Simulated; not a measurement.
Question: Coulomb parameter of the 4f shell of neutral holmium in the model configuration [Xe] 4f9.5 6s2 6p1.5, as a second difference U = [E(n + 0.5) + E(n - 0.5) - 2 E(n)] / (0.5)^2 with all orbitals relaxed. "Bare": the charge of the atom changes with n. "Screened": the 6p shell takes up the change at fixed total charge, which measures U(4f,4f) + U(6p,6p) - 2 U(4f,6p). All-electron calculation, scalar-relativistic Kohn-Sham, PBE, spin-unpolarised, spherical densities, point nucleus. Program: a radial shooting solver on a logarithmic mesh with Libxc functionals. Estimate both.

Answer: U(bare) = 15.967 eV, U(screened by 6p) = 9.953 eV, against the Slater integral F0(4f,4f) = 32.940 eV with frozen orbitals. The step up makes a negative ion, whose loosely bound charge lowers the bare value.

Timing: 5 timed runs behind this took 0.15 to 0.16 s of wall time each (median 0.15 s), on one thread (processor not recorded).
